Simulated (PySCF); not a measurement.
Isomers of C4H5FO3Si, one GFN2-xTB conformer each. Single-point energies are computed at PBE0/pcSseg-1 (PySCF, gas phase, no added dispersion term), electronic only.

```
                   SMILES  GFN2-xTB relative energy (kcal/mol)
       O=C1OCOC=C1[SiH2]F                                 16.5
O=CO[C@@H]1C=C(F)[SiH2]O1                                 40.3
    O=C/C=C(/F)[SiH2]OC=O                                 54.0
O=CC1=C(O[SiH2]O)[C@@H]1F                                 44.6
        O[SiH](O)c1occc1F                                  0.0
```

Conformers: `[O:1]=[C:2]1[O:3][CH2:4][O:5][CH:6]=[C:7]1[SiH2:8][F:9]` with C6–C7–Si8–F9 12°, O1–C2–O3–C4 168°, C2–O3–C4–O5 47°, O3–C4–O5–C6 -46°, C4–O5–C6–C7 17°; `[O:1]=[CH:2][O:3][C@@H:4]1[CH:5]=[C:6]([F:7])[SiH2:8][O:9]1` with O1–C2–O3–C4 4°, C2–O3–C4–C5 -143°; `[O:1]=[CH:2]/[CH:3]=[C:4](/[F:5])[SiH2:6][O:7][CH:8]=[O:9]` with O1–C2–C3–C4 -5°, C3–C4–Si6–O7 -65°, C4–Si6–O7–C8 10°, Si6–O7–C8–O9 -8°; `[O:1]=[CH:2][C:3]1=[C:4]([O:5][SiH2:6][OH:7])[C@@H:8]1[F:9]` with O1–C2–C3–C4 -9°, C3–C4–O5–Si6 2°, C4–O5–Si6–O7 11°, O5–Si6–O7–H -24°; `[OH:1][SiH:2]([OH:3])[c:4]1[o:5][cH:6][cH:7][c:8]1[F:9]` with H–O1–Si2–O3 -41°, O1–Si2–O3–H 166°, O1–Si2–C4–O5 38°.

Q: What does PBE0/pcSseg-1 give for the same structures?

A: 
| SMILES | PBE0/pcSseg-1 E (Eh) | PBE0/pcSseg-1 (kcal/mol) | GFN2-xTB (kcal/mol) | point group |
| --- | --- | --- | --- | --- |
| O[SiH](O)c1occc1F | -769.80955 | 0.0 | 0.0 | C1 |
| O=C1OCOC=C1[SiH2]F | -769.79691 | 7.9 | 16.5 | C1 |
| O=CO[C@@H]1C=C(F)[SiH2]O1 | -769.75194 | 36.2 | 40.3 | C1 |
| O=C/C=C(/F)[SiH2]OC=O | -769.74921 | 37.9 | 54.0 | C1 |
| O=CC1=C(O[SiH2]O)[C@@H]1F | -769.73209 | 48.6 | 44.6 | C1 |

Both levels put the same isomer lowest; measured from each level's own lowest isomer, the values differ by up to 16.1 kcal/mol (O=C/C=C(/F)[SiH2]OC=O: 54.0 against 37.9). As drawn, the lowest has an aromatic ring and an Si–C bond, which the highest lacks; the highest has a three-membered ring, a C=O bond and a C=C bond outside aromatic rings, which the lowest lacks. Neighbours under 2.5 kcal/mol apart (O=CO[C@@H]1C=C(F)[SiH2]O1 and O=C/C=C(/F)[SiH2]OC=O) can change places with a better method, another conformer or zero-point energy.

Q: Which frontier levels, dipoles and rotational constants go with these structures?

A: 
```
                   SMILES  HOMO (eV, PBE0/pcSseg-1)  LUMO (eV)  dipole (D)       A, B, C (MHz)
        O[SiH](O)c1occc1F                     -6.99      -0.41        2.34   2344, 1095, 775.6
       O=C1OCOC=C1[SiH2]F                     -8.02      -1.70        3.09   2497, 1037, 751.5
O=CO[C@@H]1C=C(F)[SiH2]O1                     -7.95      -0.62        1.84  3116, 828.3, 703.3
    O=C/C=C(/F)[SiH2]OC=O                     -8.07      -2.54        1.31    1812, 1308, 1096
O=CC1=C(O[SiH2]O)[C@@H]1F                     -8.03      -2.41        1.29   1909, 1072, 719.1
```

Q: As an exercise, what shares would exp(−E/RT) give at 1000 K from these electronic energies alone (no entropy, no degeneracies)?

A: RT = 1.987 kcal/mol: O[SiH](O)c1occc1F 98.2 %, O=C1OCOC=C1[SiH2]F 1.8 %, O=CO[C@@H]1C=C(F)[SiH2]O1 under 0.1 %, O=C/C=C(/F)[SiH2]OC=O under 0.1 %, O=CC1=C(O[SiH2]O)[C@@H]1F under 0.1 %.

Timing: 5 timed runs behind this (PBE0/pcSseg-1 NMR shielding; inputs of 14 atoms) needed 26 to 53 s of wall time each (median 48 s), on one thread of Arm Neoverse N1 or Arm Neoverse V1. The hosts were shared with other jobs.
